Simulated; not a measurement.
Initial-state core-level shifts of neutral nobelium when its valence configuration changes from [Rn] 5f14 7s2. Method: scalar-relativistic Kohn-Sham, r2SCAN, spin-unpolarised, spherical densities, finite nucleus; meta-GGA in the generalised Kohn-Sham scheme; Fermi nuclear charge, rms radius 5.9 fm (estimated from 0.836 A^(1/3) + 0.57 fm); computed with a radial shooting solver on a logarithmic mesh with Libxc functionals. Shifts are changes of the shell-averaged eigenvalues in eV (positive: less bound); the change of the density at the nucleus, which sets a Mossbauer isomer shift, is in e/bohr^3, on a base of 1.636e+07.

| valence | 2s | 3s | 5p | 6p | density at nucleus |
|---|---|---|---|---|---|
| 5f14 6d1 7s1 | -0.532 | -0.532 | -0.518 | -0.501 | -282 |
| 5f13 6d1 7s2 | -6.464 | -6.760 | -6.539 | -3.661 | +320 |
| 5f14 7s1 7p1 | -2.052 | -2.041 | -2.051 | -2.078 | -272 |
| 5f13.5 6d1 7s1.5 | -3.290 | -3.430 | -3.330 | -1.951 | -6 |
| 5f13 6d2 7s1 | -6.128 | -6.430 | -6.193 | -3.331 | -42 |
| 5f13.5 6d0.5 7s2 | -3.314 | -3.452 | -3.361 | -1.985 | +159 |
| 5f14 6d2 | -0.870 | -0.869 | -0.844 | -0.825 | -578 |
| 5f13.5 7s2 7p0.5 | -4.526 | -4.657 | -4.578 | -3.200 | +191 |
| 5f13 7s2 7p1 | -9.173 | -9.452 | -9.253 | -6.316 | +398 |

Time and hardware: 10 timed runs behind this needed 0.12 to 0.15 s of wall time each (median 0.14 s), on one thread (processor not recorded).
